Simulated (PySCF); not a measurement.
`C[Si@H]1[AsH]CC[C@@H]1F`, C$_{4}$H$_{10}$AsFSi

Molfile (atoms numbered from 1):
```
C4H10AsFSi
     RDKit          3D

 17 17  0  0  0  0  0  0  0  0999 V2000
    2.4715    0.3060    0.2171 C   0  0  0  0  0  0  0  0  0  0  0  0
    0.9103   -0.7625    0.4491 Si  0  0  1  0  0  4  0  0  0  0  0  0
   -0.6226    0.0078    2.0401 As  0  0  0  0  0  3  0  0  0  0  0  0
   -1.9646    0.1200    0.5745 C   0  0  0  0  0  0  0  0  0  0  0  0
   -1.3288    0.4266   -0.7783 C   0  0  0  0  0  0  0  0  0  0  0  0
   -0.2417   -0.5856   -1.0962 C   0  0  2  0  0  0  0  0  0  0  0  0
   -0.8395   -1.8275   -1.3077 F   0  0  0  0  0  0  0  0  0  0  0  0
    3.0713    0.2804    1.1217 H   0  0  0  0  0  0  0  0  0  0  0  0
    2.2190    1.3441    0.0170 H   0  0  0  0  0  0  0  0  0  0  0  0
    3.0899   -0.0513   -0.5998 H   0  0  0  0  0  0  0  0  0  0  0  0
    1.2731   -2.1870    0.5280 H   0  0  0  0  0  0  0  0  0  0  0  0
   -0.1394    1.4322    1.8530 H   0  0  0  0  0  0  0  0  0  0  0  0
   -2.7289    0.8650    0.8147 H   0  0  0  0  0  0  0  0  0  0  0  0
   -2.4697   -0.8501    0.5223 H   0  0  0  0  0  0  0  0  0  0  0  0
   -2.0948    0.4138   -1.5602 H   0  0  0  0  0  0  0  0  0  0  0  0
   -0.8721    1.4214   -0.7678 H   0  0  0  0  0  0  0  0  0  0  0  0
    0.2601   -0.3413   -2.0374 H   0  0  0  0  0  0  0  0  0  0  0  0
  1  2  1  0
  2  3  1  0
  3  4  1  0
  4  5  1  0
  5  6  1  0
  6  7  1  0
  6  2  1  0
  1  8  1  0
  1  9  1  0
  1 10  1  0
  2 11  1  1
  3 12  1  0
  4 13  1  0
  4 14  1  0
  5 15  1  0
  5 16  1  0
  6 17  1  6
M  END
```

Theory: PySCF 2.14.0, TDDFT B3LYP/def2-SVPD circular dichroism and optical rotation, one conformer, gas phase. Geometry: GFN2-xTB.

The calculation is non-relativistic, which matters for the atoms heavier than Zn. States above about 6.8 eV lie in this functional's continuum (it starts at minus the energy of the highest occupied orbital, well below the true ionisation energy for most functionals) and depend on the basis.

(1) Draw the ECD and absorption spectra from the lowest 12 states, each a Gaussian of half-width 0.2 eV at 1/e height.

Results:

(1) 
```csv
E (eV),λ (nm),Δε (L mol⁻¹ cm⁻¹),ε (L mol⁻¹ cm⁻¹)
5.04,246,0.00,0.671
5.19,239,-0.01,16.2
5.34,232,-0.05,128
5.49,226,-0.13,326
5.64,220,-0.11,277
5.79,214,-0.01,251
5.94,209,+0.17,1590
6.09,204,+0.66,4710
6.24,199,+2.05,5980
6.39,194,+5.15,7480
6.54,190,+6.87,9190
6.69,185,+1.03,6120
6.84,181,-15.73,3490
6.99,177,-28.35,4340
7.14,174,-19.54,7020
7.29,170,+0.66,8710
```
Δε uses R in velocity form, ε uses f in length form. Only the states computed contribute, so the short-wavelength end is incomplete.

Run time: the PySCF run behind this (17 atoms in its input) took 3.5 min on one thread of Arm Neoverse N1, with a peak memory of 1.1 GiB. The host was shared with other jobs.
